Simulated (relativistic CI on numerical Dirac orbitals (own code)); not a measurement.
One change at a time: Fr3+

Base calculation: Dirac-Coulomb-Breit CI, KLI orbitals optimised for each configuration, model QED (radiative potential, 1s self-energy scaled to tabulated hydrogen-like ionisation energies), valence Slater integrals scaled by 0.85, P86 correlation energy added to each configuration.

CI space (outside the closed core [Xe] 4f14 5d10): 6s²6p⁴, 6s²6p³6d, 6s6p⁵, 6p⁶, 6s²6p³6f, 6s²6p³7s, 6s²6p³5f, 6s6p⁴6d, 6s²6p³7p, 6s²6p³8s, 6s²6p³7d, 6s6p⁴6f, 6s²6p³8p, 6s²6p²6d², 6s²6p6d³, 6s²6p6d²6f, 6s²6p6d²7s, 6s²6p5f6d², 6s6p²6d³. Double excitations out of closed p, d and f shells are left out; levels of such configurations are missing from the list, as are those of other unlisted configurations, and high levels can miss mixing partners. These lack a partner that the ground configuration has and come out too high: 6s²6p³7p, 6s²6p³8s, 6s²6p³7d, 6s6p⁴6f, 6s²6p³8p.

The lowest level and the first level of each name with at least 55 % of one term (blank where a level has no safe partner in the second run):

| Level | Base (cm⁻¹) | Shift (cm⁻¹) |
| --- | --- | --- |
| 6s²6p⁴ ³P2 | 0.0 | 0.0 |
| 6s²6p⁴ ³P1 | 40229.1 | -40229.1 |
| 6s²6p⁴ ¹D2 | 46685.0 | -37905.1 |
| 6s²6p³6d ³F°4 | 181042.0 |  |
| 6s²6p³6d ³G°5 | 183936.0 | -42795.0 |
| 6s²6p³6d ¹G°4 | 184031.9 | -39721.3 |
| 6s²6p³7p ³P0 | 194413.4 |  |
| 6s²6p³7s ³P°0 | 202107.4 |  |
| 6s²6p³7s ³P°1 | 203007.0 |  |

For a near-neutral ion this model can misplace configurations by up to about 10,000 cm⁻¹ (more where the count of f electrons changes) and terms by 10 to 25 % of their spread. Rates follow the energies as ν³ (E1, M1) or ν⁵ (E2), so they and the lifetimes can be off by large factors. The fine structure of a lone outer electron comes out too small, for d and f at times inverted, and misplaced configurations move strength between like terms.

Question: One thing was changed in a second run, which moved the levels as shown. Which?
A. valence Slater integrals scaled by 0.75
B. non-relativistic limit
C. configuration mixing switched off
D. Breit term removed
E. QED terms removed
F. no correlation estimate

Answer: B. Non-relativistic limit. Without relativity the fine structure collapses and s electrons lose their extra binding.

LS names give the leading component of a level, which can be under half, so a name can repeat, a term be missing and a line seem to break the LS rules.

Of two timed runs behind this, the shorter took 3.5 s of wall time and the longer 4.8 s, on one thread of Arm Neoverse N1. The hosts were shared with other jobs, which can slow a run.
